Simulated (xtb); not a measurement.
GeI$_{3}$, charge +1, singlet, at a GFN2-xTB geometry (a state made from the parent by changing its charge); GFN1-xTB with ALPB(benzene) run with xtb 6.7.1.

Here is a job for xtb.
```
$ xtb mol.xyz --gfn 1 --chrg 1 --alpb benzene --json

# file mol.xyz
4

I      2.30364663    -0.96409997     0.05148080
Ge     0.00000000     0.00000000     0.00000000
I     -1.98717143    -1.51324802    -0.01252948
I     -0.31647520     2.47734799    -0.03895132
```

### Question
Write the output that xtb gives for this input, abridged.

### Answer

```
   ID    Z sym.   atoms
    1   53 I      1, 3, 4
    2   32 Ge     2

           -------------------------------------------------
          |                Calculation Setup                |
           -------------------------------------------------

           -------------------------------------------------
          |                 G F N 1 - x T B                 |
           -------------------------------------------------

      * Solvation model:               ALPB
        Solvent                        benzene
        Parameter file                 internal GFN1-xTB/ALPB
        Dielectric constant                7.0000E+00
        Reference state                gsolv [1 M gas/solution]
        Free energy shift                  5.0562E-03 Eh       3.1728E+00 kcal/mol
        Temperature                        2.9815E+02 K
        Density                            8.6700E-01 kg/L
        Solvent mass                       7.8110E+01 g/mol
        Interaction kernel             P16
        Born radius scaling (c1)           1.7593E+00
        Born radii integrator          GBOBC
        Born offset                        0.0000E+00 a0       0.0000E+00 AA
        H-bond correction              false
        Ion screening                  false
        Surface tension                    1.0000E-05 Eh       1.5569E+01 dyn/cm
        Grid points                               230 per atom

          ...................................................
          :                      SETUP                      :
          :.................................................:
          :  # basis functions                  40          :
          :  # atomic orbitals                  36          :
          :  # shells                           12          :
          :  # electrons                        24          :
          :  # halogen bonds                     0          :
          :  max. iterations                   250          :
          :  Hamiltonian                  GFN1-xTB          :
          :  restarted?                      false          :
          :  GBSA solvation                   true          :
          :  PC potential                    false          :
          :  electronic temp.          300.0000000     K    :
          :  accuracy                    1.0000000          :
          :  -> integral cutoff          0.2500000E+02      :
          :  -> integral neglect         0.1000000E-07      :
          :  -> SCF convergence          0.1000000E-05 Eh   :
          :  -> wf. convergence          0.2000000E-04 e    :
          :  Broyden damping             0.4000000          :
          :  net charge                          1          :
          :  unpaired electrons                  0          :
          ...................................................

 iter      E             dE          RMSdq      gap      omega  full diag
   1    -13.2260978 -0.132261E+02  0.711E+00    3.38       0.0  T
   2    -12.6303680  0.595730E+00  0.696E+00    4.73       1.0  T
   3    -13.1063522 -0.475984E+00  0.541E+00    3.31       1.0  T
   4    -13.3462413 -0.239889E+00  0.590E-01    3.69       1.0  T
   5    -13.3487679 -0.252660E-02  0.229E-01    3.72       1.0  T
   6    -13.3491994 -0.431531E-03  0.332E-02    3.75       1.5  T
   7    -13.3492049 -0.544883E-05  0.131E-02    3.75       3.8  T
   8    -13.3492061 -0.120543E-05  0.443E-04    3.74     112.8  T
   9    -13.3492061 -0.172736E-08  0.660E-06    3.74    7574.0  T
  10    -13.3492061  0.128075E-11  0.116E-05    3.74    4298.6  T

   *** convergence criteria satisfied after 10 iterations ***

         :::::::::::::::::::::::::::::::::::::::::::::::::::::
         ::                     SUMMARY                     ::
         :::::::::::::::::::::::::::::::::::::::::::::::::::::
         :: total energy             -13.322766862393 Eh    ::
         :: total w/o Gsasa/hb       -13.306374806262 Eh    ::
         :: gradient norm              0.030253573172 Eh/a0 ::
         :: HOMO-LUMO gap              3.744274753655 eV    ::
         ::.................................................::
         :: SCC energy               -13.349206066419 Eh    ::
         :: -> electrostatic           0.094034907085 Eh    ::
         :: -> Gsolv                  -0.058913025380 Eh    ::
         ::    -> Gelec               -0.042520969249 Eh    ::
         ::    -> Gsasa               -0.021448214309 Eh    ::
         ::    -> Ghb                  0.000000000000 Eh    ::
         ::    -> Gshift               0.005056158178 Eh    ::
         :: repulsion energy           0.029257266885 Eh    ::
         :: dispersion energy         -0.002818062859 Eh    ::
         :: halogen bond corr.         0.000000000000 Eh    ::
         :: add. restraining           0.000000000000 Eh    ::
         :: total charge               1.000000000000 e     ::
         :::::::::::::::::::::::::::::::::::::::::::::::::::::

           -------------------------------------------------
          |                Property Printout                |
           -------------------------------------------------

    * Orbital Energies and Occupations

         #    Occupation            Energy/Eh            Energy/eV
      -------------------------------------------------------------
         1        2.0000           -0.9949707             -27.0745
         2        2.0000           -0.9949707             -27.0745
         3        2.0000           -0.9945362             -27.0627
         4        2.0000           -0.6834725             -18.5982
         5        2.0000           -0.5804184             -15.7940
         6        2.0000           -0.5804184             -15.7940
         7        2.0000           -0.5527182             -15.0402
         8        2.0000           -0.5501033             -14.9691
         9        2.0000           -0.5501033             -14.9691
        10        2.0000           -0.5421489             -14.7526
        11        2.0000           -0.5421489             -14.7526
        12        2.0000           -0.5309834             -14.4488 (HOMO)
        13                         -0.3933838             -10.7045 (LUMO)
        14                         -0.3826034             -10.4112
        15                         -0.2683715              -7.3028
        16                         -0.2683715              -7.3028
        17                         -0.2178963              -5.9293
        18                         -0.2054564              -5.5908
        19                         -0.2054564              -5.5908
        20                         -0.1814722              -4.9381
        21                         -0.1814722              -4.9381
        22                         -0.1736452              -4.7251
        23                         -0.1717385              -4.6732
       ...                                ...                  ...
        36                          0.3274322               8.9099
      -------------------------------------------------------------
                  HL-Gap            0.1375996 Eh            3.7443 eV
             Fermi-level           -0.4621836 Eh          -12.5767 eV

  Mulliken/CM5 charges         n(s)   n(p)   n(d)
     1I     0.17285  0.21216   2.032  4.815 -0.020
     2Ge    0.48145  0.36352   1.326  1.347  0.846
     3I     0.17285  0.21216   2.032  4.815 -0.020
     4I     0.17285  0.21216   2.032  4.815 -0.020

Wiberg/Mayer (AO) data.
largest (>0.10) Wiberg bond orders for each atom

 ---------------------------------------------------------------------------
     #   Z sym  total        # sym  WBO       # sym  WBO       # sym  WBO
 ---------------------------------------------------------------------------
     1  53 I    1.634 --     2 Ge   1.452
     2  32 Ge   4.355 --     1 I    1.452     4 I    1.452     3 I    1.452
     3  53 I    1.634 --     2 Ge   1.452
     4  53 I    1.634 --     2 Ge   1.452
 ---------------------------------------------------------------------------

Topologies differ in total number of bonds
Writing topology from bond orders to xtbtopo.mol

 dipole moment from electron density (au)
     X       Y       Z
   0.0000   0.0000   0.0000  total (Debye):    0.000

           -------------------------------------------------
          | TOTAL ENERGY              -13.322766862393 Eh   |
          | GRADIENT NORM               0.030253573172 Eh/α |
          | HOMO-LUMO GAP               3.744274753655 eV   |
           -------------------------------------------------

normal termination of xtb
```
